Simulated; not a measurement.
`N=C1OB1Br` + H–F → `N=C1OB1F` + HBr at 298.15 K and 1 bar (ligand exchange at a B–Br bond).

Program: an electronic-structure code. Geometries: PBE0-D4/def2-TZVP. ΔE: electronic, gas phase. CBS: MP2 limit from def2 TZ/QZ plus the TZ coupled-cluster correction, frozen cores. This one scheme is used for every species. For Br outer-core shells are correlated without core-valence functions, which leaves a few kJ/mol of doubt a bond. Scalar relativity is left out up to krypton. Each species was taken in one conformer, which may not be the lowest.

| species | CCSD(T)/CBS energy (Eh) | H − E (kJ/mol) | S (J/(mol·K)) |
| --- | --- | --- | --- |
| `N=C1OB1Br` | -2766.64490 | 89.7 | 310.9 |
| H–F | -100.39570 | 33.5 | 173.6 |
| `N=C1OB1F` | -293.13993 | 93.7 | 287.6 |
| HBr | -2573.91920 | 24.6 | 198.6 |

H − E and S are ideal-gas, rigid-rotor, harmonic terms from PBE0-D4/def2-TZVP, for one conformer and one mirror image of each species. 1 Eh = 2625.50 kJ/mol, R = 8.31446 J/(mol·K).

**Question.** By hand: ΔE, ΔH, ΔS and ΔG.

**Answer.** ΔE = (-293.13993) + (-2573.91920) − (-2766.64490) − (-100.39570) = -0.01853 Eh = -48.7 kJ/mol. Δ(H − E) = 93.7 + 24.6 − 89.7 − 33.5 = -4.9, so ΔH = -53.6 kJ/mol. ΔS = 287.6 + 198.6 − 310.9 − 173.6 = 1.7 J/(mol·K). ΔG = -53.6 − 298.15 × (1.7)/1000 = -54.1 kJ/mol.

**Question.** By hand: the equilibrium constant, and the temperature at which ΔG would vanish if ΔH and ΔS stayed fixed.

**Answer.** log₁₀ K = −ΔG/(RT ln 10) = 9.5. ΔH and −TΔS have one sign here, so there is no such temperature.

The number of gas molecules stays the same, so ΔS is small and ΔH decides. A doubt of 5 kJ/mol in ΔE shifts log₁₀ K by 0.9 here. Other conformers and mirror images would add mixing entropy, several J/(mol·K) or more a flexible species. These are equilibria of isolated gas molecules and say nothing of rates. Largest T1 diagnostic: 0.016 (customary marks: 0.02 for closed shells, 0.045 for open ones).

ΔS is within the doubt of such terms, so its sign, and with it that verdict, could turn.

Wall times of runs on species here (2 to 6 atoms): PBE0-D4/def2-TZVP relaxation (4 runs), 0.76 to 50 s each; PBE0-D4/def2-TZVP vibrational analysis (4 runs), 1.2 s to 2.1 min each. They ran on 2 threads of AMD EPYC 7R13 or Arm Neoverse V1 (where recorded). Some hosts were shared with other jobs. The program was a development build.
